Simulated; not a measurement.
Species: Ac. Configuration: [Rn] 6d1 7s2.

Calculated with a radial shooting solver on a logarithmic mesh with Libxc functionals: Dirac Kohn-Sham, PBE, spin-unpolarised, spherical densities, point nucleus; open shells fill j = l - 1/2 first.

Energy parts (hartree):
total: -25786.0908
kinetic: 31103.4853
electron-nucleus: -66127.2276
Hartree: 9688.2140
exchange-correlation: -450.5625

Orbitals (lengths in bohr, moments of r in powers of bohr; <r^-3> diverges for s and p1/2; r(90%) holds 90 % of the orbital's charge):
| orbital | occ. | eigenvalue (hartree) | <r> | r(90%) | <1/r> | <r^-3> | small-component weight |
|---|---|---|---|---|---|---|---|
| 1s1/2 | 2 | -3928.168 | 0.01432 | 0.0264 | 116.1 | - | 1.18e-01 |
| 2s1/2 | 2 | -724.3553 | 0.05941 | 0.0938 | 29.12 | - | 2.77e-02 |
| 2p1/2 | 2 | -697.5432 | 0.04832 | 0.0815 | 29.01 | - | 2.78e-02 |
| 2p3/2 | 4 | -578.0552 | 0.05815 | 0.0945 | 21.93 | 31330 | 2.38e-02 |
| 3s1/2 | 2 | -180.5777 | 0.1545 | 0.228 | 10.62 | - | 9.44e-03 |
| 3p1/2 | 2 | -168.4427 | 0.1455 | 0.220 | 10.52 | - | 9.39e-03 |
| 3p3/2 | 4 | -141.1572 | 0.1632 | 0.244 | 8.649 | 7660 | 8.21e-03 |
| 3d3/2 | 4 | -121.7781 | 0.1410 | 0.219 | 8.552 | 1358 | 8.11e-03 |
| 3d5/2 | 6 | -116.1525 | 0.1463 | 0.226 | 8.163 | 1065 | 7.81e-03 |
| 4s1/2 | 2 | -44.85239 | 0.3374 | 0.484 | 4.541 | - | 3.37e-03 |
| 4p1/2 | 2 | -39.44968 | 0.3365 | 0.488 | 4.427 | - | 3.27e-03 |
| 4p3/2 | 4 | -32.46052 | 0.3724 | 0.538 | 3.785 | 1980 | 2.82e-03 |
| 4d3/2 | 4 | -23.80770 | 0.3710 | 0.551 | 3.600 | 326.2 | 2.61e-03 |
| 4d5/2 | 6 | -22.51281 | 0.3819 | 0.566 | 3.464 | 249.2 | 2.50e-03 |
| 4f5/2 | 6 | -11.17535 | 0.3761 | 0.587 | 3.180 | 59.81 | 2.16e-03 |
| 4f7/2 | 8 | -10.84923 | 0.3817 | 0.595 | 3.129 | 56.20 | 2.11e-03 |
| 5s1/2 | 2 | -9.60578 | 0.7148 | 1.01 | 1.982 | - | 1.04e-03 |
| 5p1/2 | 2 | -7.57569 | 0.7480 | 1.07 | 1.868 | - | 9.44e-04 |
| 5p3/2 | 4 | -6.00878 | 0.8281 | 1.18 | 1.633 | 441.7 | 7.96e-04 |
| 5d3/2 | 4 | -3.05734 | 0.9450 | 1.38 | 1.402 | 58.15 | 6.10e-04 |
| 5d5/2 | 6 | -2.83063 | 0.9746 | 1.43 | 1.353 | 43.81 | 5.78e-04 |
| 6s1/2 | 2 | -1.47759 | 1.603 | 2.28 | 0.8248 | - | 2.42e-04 |
| 6p1/2 | 2 | -0.91660 | 1.810 | 2.61 | 0.7229 | - | 1.89e-04 |
| 6p3/2 | 4 | -0.67073 | 2.051 | 2.97 | 0.6274 | 66.83 | 1.48e-04 |
| 6d3/2 | 1 | -0.08838 | 3.468 | 5.47 | 0.3745 | 3.660 | 5.19e-05 |
| 6d5/2 | 0 | -0.07471 | 3.682 | 5.83 | 0.3527 | 2.563 | 4.59e-05 |
| 7s1/2 | 2 | -0.14323 | 4.357 | 6.35 | 0.2879 | - | 3.16e-05 |

The highest occupied level is 6d3/2 at -2.405 eV. For comparison, the ionisation energy in NIST's Atomic Spectra Database is 5.380 eV (measured). In exact Kohn-Sham theory the highest level is minus the ionisation energy, but local and semilocal functionals leave it too shallow, through self-interaction and a potential that decays too fast; potentials with the right tail come closer. Summed over all electrons, <r^2> = 111.0 bohr^2, which gives a Langevin (diamagnetic) susceptibility term of -87.9 x 10^-6 cm^3/mol. The density falls to 0.001 e/bohr^3 at r = 5.54 bohr.

Beside tabulated values, note that spin-unpolarised runs miss the spin-polarisation part of the exchange energy of open shells.

Time and hardware: the run behind this took 0.23 s of wall time on one thread (processor not recorded).
